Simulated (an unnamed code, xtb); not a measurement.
Relative energy of two isomers of C4H5BClF

Structure I: `FB(Cl)[C@@H]1[C@@H]2C[C@@H]21`, a singlet. Structure II: `FB(Cl)[C@]12C[C@H]1C2`, a singlet. Both are isolated molecules in the gas phase, relaxed with B3LYP-D3(BJ)/def2-SVP; the shapes shown needn't be the lowest conformers.

I (Å):

```csv
atom,x (Å),y (Å),z (Å)
C,0.8891,1.2484,0.3258
C,0.7562,0.7128,-1.0949
C,-0.0264,-0.5413,-0.8440
C,1.1851,-0.1993,-0.0279
B,-0.3226,1.7201,1.1780
Cl,-0.2210,3.2080,2.1349
F,-1.4715,1.0640,1.2343
H,1.7955,1.8519,0.4653
H,1.2809,1.0594,-1.9840
H,0.1106,-1.3395,-1.5829
H,-1.0297,-0.5025,-0.4068
H,2.1239,-0.7347,0.1060
```

II (Å):

```xyz
12

C    -0.7816    0.5702    1.0352
C    -0.9785    0.3307    2.5181
C    -1.2262   -0.7869    1.5701
C    -2.0713   -0.0741    0.5783
B     0.5125    0.8149    0.2743
Cl    0.6074    0.6171   -1.4853
F     1.6278    1.1561    0.9078
H    -1.8438    0.8080    3.0004
H    -0.0795    0.2832    3.1413
H    -0.6968   -1.7339    1.4681
H    -2.0965   -0.4619   -0.4449
H    -3.0129    0.3773    0.9227
```

Which of the two would you expect CCSD(T)/def2-SVP + ΔMP2/def2-TZVPP electronic energies to favour?

Structure II; the calculation gives E(II) − E(I) = −10.6 kcal/mol.

Level by level:

```csv
level,geometry,E(II) − E(I) (kcal/mol),departure from the last row (kcal/mol),"job, with rough time for the two"
GFN2-xTB,GFN2-xTB,−10.6,0.0,optimisation
HF/STO-3G,GFN2-xTB,−8.8,+1.8,"single point, 0.84 s"
r2SCAN-D4/def2-SVP,GFN2-xTB,−9.9,+0.7,"single point, 4.5 s"
B3LYP-D3(BJ)/def2-SVP,B3LYP-D3(BJ)/def2-SVP,−9.8,+0.8,"optimisation, 1.7 min"
HF/def2-SVP,B3LYP-D3(BJ)/def2-SVP,−9.4,+1.2,part of the CCSD(T) run
MP2/def2-SVP,B3LYP-D3(BJ)/def2-SVP,−10.6,0.0,part of the CCSD(T) run
CCSD(T)/def2-SVP,B3LYP-D3(BJ)/def2-SVP,−9.9,+0.7,single point
CCSD(T)/def2-SVP + ΔMP2/def2-TZVPP,B3LYP-D3(BJ)/def2-SVP,−10.6,,"single point, 85 s"
```

As drawn, both hold the same kinds of bond in the same numbers.

None of the levels shown reverses the order. The largest departure from CCSD(T)/def2-SVP + ΔMP2/def2-TZVPP is that of HF/STO-3G, 1.8 kcal/mol. The last row adds to CCSD(T) the change of the MP2 difference between the two basis sets, here −0.7 kcal/mol.

With thermal terms from frequencies at re-optimised GFN2-xTB minima (ideal gas, soft modes damped towards free rotors, one conformer each, 298.15 K, 1 atm): on the last row, ΔE + ΔZPE = −10.4, ΔH = −10.4, ΔG = −10.5 kcal/mol.

The correlated steps freeze 11 core orbitals. Codes used: unnamed code, xtb 6.7.1; the last row on 2 threads of Intel(R) Xeon(R) Processor @ 2.70GHz on a shared host.
